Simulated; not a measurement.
Values are calculated unless marked as measured or tabulated.
Ti4+, 18 electrons, occupied as [Ne] 3s2 3p5 4s1 (not the ground configuration). Level of theory: non-relativistic Kohn-Sham, PBE, spin-polarised, spherical densities, point nucleus; open shells are filled with parallel spins first (a radial shooting solver on a logarithmic mesh with Libxc functionals).

Normalised radial functions P(r) = r R(r), r in bohr:

```
   r/bohr * 2p up, o 2p down (the largest magnitude, 1.8, reaches the edge; | marks zero, & curves that meet)
  0.00229 &
 0.002958 &
 0.003821 &
 0.004936 &
 0.006377 &
 0.008237 |&
  0.01064 |&
  0.01374 | &
  0.01775 |  &
  0.02293 |   &
  0.02963 |     &
  0.03827 |         &
  0.04943 |             &
  0.06386 |                    &
  0.08249 |                            &
   0.1066 |                                     &
   0.1387 |                                              &
   0.1792 |                                                    &
   0.2315 |                                                      &
   0.2991 |                                                 &
   0.3863 |                                       &
    0.499 |                         &
   0.6446 |             &
   0.8327 |    o*
    1.076 | &
    1.389 &
    1.795 &
    2.318 &
    2.995 &
    3.869 &
    4.997 &
    6.455 &
```

2p up: eigenvalue -511.95 eV, 0 radial nodes, <r> = 0.291 bohr, 90 % of the charge inside 0.477 bohr. 2p down: eigenvalue -511.38 eV, 0 radial nodes, <r> = 0.290 bohr, 90 % of the charge inside 0.477 bohr.

Timing: the run behind this took 0.15 s of wall time on one thread (processor not recorded).
